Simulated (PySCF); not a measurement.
Cost against size for one kind of job: GIAO PBE0/pcSseg-1 NMR shielding, non-relativistic, gas phase (PySCF); work: shieldings, charges and field gradients. Hardware: one thread of an x86-64 server, no GPU (shared host). Times come from a shared host and carry two figures at best.

```tsv
species (SMILES)	atoms	electrons	basis functions	SCF cycles	wall time
[Si]=S	2	30	48	12	?
[GeH3][AsH2]	7	70	107	11	9.1 s
C=CCC(=S)OC	15	62	166	14	20 s
C=C/C=C\[S@@](C)=O	15	62	166	15	?
C=C(C)c1cccc(S)c1	20	80	227	14	?
```

Task: Estimate the withheld figures.

Result: `[Si]=S`: 3.4 s; `C=C/C=C\[S@@](C)=O`: 29 s; `C=C(C)c1cccc(S)c1`: 45 s.

Task: With all rows, how does the wall time grow with the number of basis functions N?

Result: A straight line through log(time) against log(N) has slope 1.7 between N = 48 and 227, and the rows scatter about it by a factor of about 1.3 (standard error of the fit). This is a fit to these rows, whose iteration counts differ, not the method's formal scaling.

Task: Which species took longest, and how many times the shortest run?

Result: `C=C(C)c1cccc(S)c1`, at 45 s: about 13 times the shortest (3.4 s).
